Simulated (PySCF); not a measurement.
The PySCF input:
```python
from pyscf import gto, scf, ci

mol = gto.Mole()
mol.atom = '''
    B    -0.00000000    0.00000000   -0.00000000
    F    -0.00659779    1.30036204   -0.00088081
    F     1.12944220   -0.64446528    0.00325160
    F    -1.12284440   -0.65589676   -0.00237079
'''
mol.basis = 'cc-pvdz'
mol.verbose = 5
mol.build()

mf = scf.RHF(mol)
mf.kernel()

myci = ci.CISD(mf)
myci.kernel()
print('E(CISD) = %.10f' % myci.e_tot)
mf.analyze()
```

Q: What is the computed SCF-reference HOMO-LUMO gap (PySCF with CISD/cc-pVDZ)?

A: 22.87 eV

Q: Give the SCF-reference dipole moment at the level CISD/cc-pVDZ.

A: 0.00 D

Q: What is the computed number of basis functions (CISD/cc-pVDZ)?

A: 56
